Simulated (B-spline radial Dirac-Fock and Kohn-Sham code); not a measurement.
## K-line shifts caused by a second vacancy in Pa⁸⁺

System: protactinium as Pa⁸⁺, configuration [Xe] 4f14 5d10 6s2 6p3.

Level of theory: Dirac-Fock ΔSCF + Breit + QED; a radial atomic solver. Each two-hole energy is an average over J within one jj subconfiguration, not an observable level; in light atoms, where LS coupling holds, the j-resolved values are not observed lines, and for a K spectator the Kα1 hypersatellite is nearly forbidden. The model has no electron correlation.

Lines without a spectator: Kα2 (K-L2) 92280.6 eV, Kα1 (K-L3) 95863.0 eV, Kβ3 (K-M2) 107582.4 eV, Kβ1 (K-M3) 108412.7 eV. Shifts in eV with one spectator hole (a dash: not computed, or left out as unreliable):

```csv
spectator hole,Kα2,Kα1,Kβ3,Kβ1
K (1s),+1374.3,+1541.8,+1798.5,+1838.8
L2 (2p1/2),+192.6,+278.6,–,+483.3
L3 (2p3/2),+111.1,+135.0,+304.4,–
M2 (3p1/2),–,+47.7,+81.3,+97.7
M3 (3p3/2),+18.67,–,+57.4,+60.6
M4 (3d3/2),+5.38,+2.80,–,–
M5 (3d5/2),-1.01,+4.60,–,–
```
